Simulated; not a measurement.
Results of a calculation; reference values are marked as such.
All-electron atom: Rn V in [Hg] 6p2. Code: a radial shooting solver on a logarithmic mesh with Libxc functionals. Model: scalar-relativistic Kohn-Sham, LDA (Slater exchange, Perdew-Wang correlation), spin-unpolarised, spherical densities, finite nucleus; Fermi nuclear charge, rms radius 5.6915 fm.

Unscreened Slater integrals over Kohn-Sham orbitals (hartree).

integral      value
F0(6p,6p)   0.43172
F2(6p,6p)   0.23859
F0(6p,6s)   0.46628
G1(6p,6s)   0.29668
F0(6p,5d)   0.52172
F2(6p,5d)   0.17970
G1(6p,5d)  0.061718
G3(6p,5d)  0.056605
F0(6p,5p)   0.53609
F2(6p,5p)   0.14848
G0(6p,5p)  0.026499
G2(6p,5p)  0.036407
F0(6s,6s)   0.51609
F0(6s,5d)   0.60440
G2(6s,5d)   0.11765
F0(6s,5p)   0.62614
G1(6s,5p)  0.054118
F0(5d,5d)   0.84456
F2(5d,5d)   0.44665
F4(5d,5d)   0.30176
F0(5d,5p)   0.92284
F2(5d,5p)   0.47646
G1(5d,5p)   0.58849
G3(5d,5p)   0.36901
F0(5p,5p)    1.0335
F2(5p,5p)   0.55788

Derived for the open shells (J is the average intra-shell exchange parameter used in DFT+U). 6p: J = F2/5 = 0.04772 hartree.

Timing: the calculation behind this took 0.2 s (wall time) on one thread (processor not recorded).
